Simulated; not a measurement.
The phosphorus ion P2+, 13 electrons, occupied as [Ne] 3s2 3p1 (the NIST ground configuration). Calculated with a radial shooting solver on a logarithmic mesh with Libxc functionals: non-relativistic Kohn-Sham, LDA (Slater exchange, Perdew-Wang correlation), spin-unpolarised, spherical densities, point nucleus.

Unscreened Slater integrals over Kohn-Sham orbitals (hartree).

integral      value
F0(3p,3p)   0.45896
F2(3p,3p)   0.23389
F0(3p,3s)   0.48482
G1(3p,3s)   0.32251
F0(3p,2p)   0.62318
F2(3p,2p)   0.10662
G0(3p,2p)  0.044158
G2(3p,2p)  0.043528
F0(3p,2s)   0.61627
G1(3p,2s)  0.034020
F0(3s,3s)   0.51595
F0(3s,2p)   0.68481
G1(3s,2p)  0.052326
F0(3s,2s)   0.67910
G0(3s,2s)  0.041734
F0(2p,2p)    1.8929
F2(2p,2p)   0.87164
F0(2p,2s)    1.7966
G1(2p,2s)    1.0659
F0(2s,2s)    1.7333

Derived for the open shells (J is the average intra-shell exchange parameter used in DFT+U). 3p: J = F2/5 = 0.04678 hartree.

The calculation behind this took 0.03 s (wall time) on one thread (processor not recorded).
